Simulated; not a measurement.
Reactions of `CC=COC`.

Isolated molecules relaxed with PBE0-D4/def2-TZVP; ΔE leaves out vibrations. CCSD(T)/CBS adds triple-zeta CCSD(T) − MP2 to the extrapolated MP2 energy (def2 sets, frozen cores). This one scheme is used for every species. Double bonds are as drawn, so ΔE can hold a change between cis and trans. Functionals use def2-TZVPP. Triplets are unrestricted, without spin–orbit coupling. For Br, Ge, Li outer-core shells are correlated without core-valence functions, which leaves a few kJ/mol of doubt a bond. Scalar relativity is left out up to krypton. One conformer a species, not always the lowest.

| reaction | ωB97M-V (kJ/mol) | HF/CBS(def2) (kJ/mol) | PBE-D4 (kJ/mol) | CCSD(T)/CBS(def2) (kJ/mol) |
| --- | --- | --- | --- | --- |
| `C/C=C\OC` + `[AlH2][SH]` → `C/C=C\[S][AlH2]` + CH₃OH | -4 | 28 | -7 | -8 |
| `C/C=C\OC` → `CC1(C)CO1` | -11 | 11 | -10 | -9 |
| `C/C=C\OC` + `[Li][OH]` → `[Li][O]C` + `C/C=C/O` | 8 | 4 | 4 | 12 |
| `C/C=C\OC` → `[CH2]` (triplet) + `C/C=C/O` | 394 | 253 | 398 | 390 |
| `C/C=C\OC` + `[OH][GeH2][Br]` → `C[O][GeH2][Br]` + `C/C=C/O` | 19 | 18 | 19 | 18 |
| `C/C=C\OC` → `C=C(C)CO` | -34 | -28 | -27 | -39 |
| `C/C=C\OC` + propane → `C/C=C/CCC` + CH₃OH | -18 | -13 | -12 | -24 |
| `C/C=C\OC` → `C=COC` + `[CH2]` (triplet) | 435 | 289 | 441 | 433 |
| `C/C=C\OC` + H–F → `CO/C=C/F` + CH₄ | 42 | 39 | 40 | 56 |
| `C/C=C\OC` → `C=CCCO` | -21 | -14 | -12 | -27 |

Largest T1 diagnostic: 0.013, for `[Li][O]C`.

Wall-clock times of runs on species here (2 to 18 atoms): PBE0-D4/def2-TZVPP single point (19 runs), 0.15 to 6.5 s each on 2 to 4 threads, plus one NVIDIA H100 GPU for one of the runs; CCSD(T)/def2-TZVPP single point (19 runs), 0.25 s to 3.7 min each on 2 to 4 threads, plus one NVIDIA H100 GPU for one of the runs. They ran on various AMD EPYC, Arm Neoverse and Intel Xeon processors (where recorded). Some hosts and some GPUs were shared, and the program was a development build.
